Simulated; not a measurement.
Start from `C[Si](O)(Cl)Cl` and change one element to get `C[Si](S)(Cl)Cl`.

PBE0-D4/def2-TZVP geometries, multiplicity 1. Each molecule was computed in one conformer, which needn't be the lowest.

```csv
property,`C[Si](O)(Cl)Cl`
HOMO–LUMO gap (ωB97M-V/def2-TZVPP) / eV,13.38
HOMO energy (PBE/def2-TZVPP) / eV,-7.50
zero-point energy (PBE0-D4/def2-TZVP) / kJ/mol,144.6
LUMO energy (PBE0/def2-TZVPP) / eV,0.61
HOMO energy (B3LYP/def2-TZVPP) / eV,-8.69
LUMO energy (B3LYP/def2-TZVPP) / eV,0.26
```

(1) Give the same properties after the change, and the shifts. (Estimate.)

## Answers

(1) Computed: 
| property | `C[Si](S)(Cl)Cl` | shift |
| --- | --- | --- |
| HOMO–LUMO gap (ωB97M-V/def2-TZVPP) / eV | 12.04 | -1.34 |
| HOMO energy (PBE/def2-TZVPP) / eV | -6.61 | 0.89 |
| zero-point energy (PBE0-D4/def2-TZVP) / kJ/mol | 132.7 | -11.9 |
| LUMO energy (PBE0/def2-TZVPP) / eV | 0.08 | -0.53 |
| HOMO energy (B3LYP/def2-TZVPP) / eV | -7.61 | 1.08 |
| LUMO energy (B3LYP/def2-TZVPP) / eV | -0.17 | -0.43 |

With PBE0 the HOMO rises by 1.10 eV and the LUMO falls by 0.53 eV, so the gap narrows by about 1.63 eV. PBE moves the HOMO by 0.89 eV and ωB97M-V by 1.17 eV.

Positive LUMOs are unbound, so they and the gaps depend on the basis.

B3LYP here is the variant with VWN-RPA as its local correlation; programs differ in this.

Wall times of runs on species here (9 atoms): PBE0-D4/def2-TZVPP single point (2 runs), 3.4 to 3.8 s each; B97M-V/def2-TZVPP single point (2 runs), 9.5 to 11 s each; PBE0-D4/def2-TZVP relaxation (2 runs), 28 to 32 s each; PBE0-D4/def2-TZVP vibrational analysis (2 runs), 2.1 to 2.3 min each. They ran on 4 threads of Arm Neoverse V1 or Arm Neoverse V2. The hosts were shared, and the program was a development build.
